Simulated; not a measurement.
The calcium ion Ca4+, 16 electrons, occupied as [Ne] 3p4 4s2 (not the ground configuration).

All-electron calculation, scalar-relativistic Kohn-Sham, SOGGA, spin-polarised, spherical densities, point nucleus; open shells are filled with parallel spins first. Program: a radial shooting solver on a logarithmic mesh with Libxc functionals.

Energy parts (hartree):
part                       energy
total                  -669.38854
kinetic                 674.09249
electron-nucleus      -1549.42140
Hartree                 238.49218
exchange-correlation    -32.55181

Orbitals (lengths in bohr, moments of r in powers of bohr):
orbital	occ.	eigenvalue (hartree)	<r>
1s up	1	-148.0994	0.07690
1s down	1	-148.0705	0.07689
2s up	1	-18.20202	0.3634
2s down	1	-18.17441	0.3631
2p up	3	-15.31089	0.3263
2p down	3	-15.27356	0.3261
3p up	3	-3.45024	1.095
3p down	1	-3.29360	1.107
4s up	1	-1.49661	2.389
4s down	1	-1.47624	2.422

The highest occupied level is 4s down at -40.171 eV. The density falls to 0.001 e/bohr^3 at r = 3.83 bohr. Spin moment in Bohr magnetons: 2. Summed over all electrons, <r^2> = 19.67 bohr^2, which gives a Langevin (diamagnetic) susceptibility term of -15.6 x 10^-6 cm^3/mol.

Timing: the calculation behind this took 0.16 s (wall time) on one thread (processor not recorded).
